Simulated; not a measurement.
Reaction (ligand exchange at a B–S bond): `BSBS` + `CS[SiH2]O` → `BO[SiH2]SC` + `SBS`

Program: an electronic-structure code. Geometries: PBE0-D4/def2-TZVP. ΔE: electronic, gas phase. CCSD(T)/CBS adds triple-zeta CCSD(T) − MP2 to the extrapolated MP2 energy (def2 sets, frozen cores). Functionals use def2-TZVPP. Each species was taken in one conformer, which may not be the lowest.

`BSBS`:

Cartesian coordinates in Å:
```
B 0.155 1.802 0.694
S -0.986 0.431 0.733
B -0.139 -0.817 -0.276
S -0.954 -2.383 -0.503
H 1.179 1.724 0.092
H -0.167 2.780 1.295
H 0.921 -0.590 -0.765
H -0.008 -2.946 -1.270
```

`CS[SiH2]O`:

Cartesian coordinates in Å:
```
C -0.686 -1.560 -0.141
S -1.411 0.107 -0.112
Si 0.353 1.268 -0.284
O 1.381 1.099 0.991
H 0.011 -1.698 0.685
H -0.180 -1.745 -1.088
H -1.509 -2.266 -0.033
H -0.144 2.660 -0.431
H 1.160 0.836 -1.448
H 1.026 1.298 1.860
```

`BO[SiH2]SC`:

Cartesian coordinates in Å:
```
B -0.681 -1.652 1.246
O 0.534 -1.394 0.725
Si 0.966 -0.738 -0.738
S 1.437 1.312 -0.580
C -0.222 1.972 -0.238
H -1.674 -1.425 0.602
H -0.737 -2.104 2.354
H 2.196 -1.422 -1.189
H -0.175 -0.929 -1.669
H -0.140 3.058 -0.269
H -0.566 1.673 0.752
H -0.936 1.649 -0.996
```

`SBS`:

Cartesian coordinates in Å:
```
S -1.270 1.144 0.626
B -0.038 -0.130 0.430
S 0.796 -0.428 -1.121
H -1.263 1.635 -0.627
H 0.204 -0.779 1.398
H 1.571 -1.442 -0.705
```

Question: Is it downhill or uphill in electronic energy at CCSD(T)/CBS, and by how much? (An estimate is asked.)

Answer: Computed: Downhill: ΔE = -0.57 eV.

Question: What do these levels give: PBE-D4, ωB97M-V, PBE0, SCS-MP2/def2-TZVPP, SCS-MP2/def2-QZVPP, MP2/CBS(def2)? (Best estimate.)

Answer: the program gave: PBE-D4 -0.52, ωB97M-V -0.61, PBE0 -0.53, SCS-MP2/def2-TZVPP -0.60, SCS-MP2/def2-QZVPP -0.59, MP2/CBS(def2) -0.53 eV.

Largest T1 diagnostic among the species: 0.015.

In def2-TZVPP, CCSD(T) changes the Hartree–Fock value by +0.11 eV (the triples alone add +0.02 eV) and MP2 changes it by +0.15 eV.

Wall times of runs on species here (6 to 12 atoms): PBE0-D4/def2-TZVPP single point (4 runs), 2.2 to 6 s each on 2 to 4 threads; B97M-V/def2-TZVPP single point (3 runs), 5.5 to 14 s each on 2 threads; PBE0-D4/def2-TZVP relaxation (4 runs), 16 to 66 s each on 2 to 4 threads; PBE0-D4/def2-TZVP vibrational analysis (3 runs), 46 s to 3 min each on 2 threads. They ran on various Arm Neoverse and Intel Xeon processors (where recorded). Some hosts were shared, and the program was a development build.
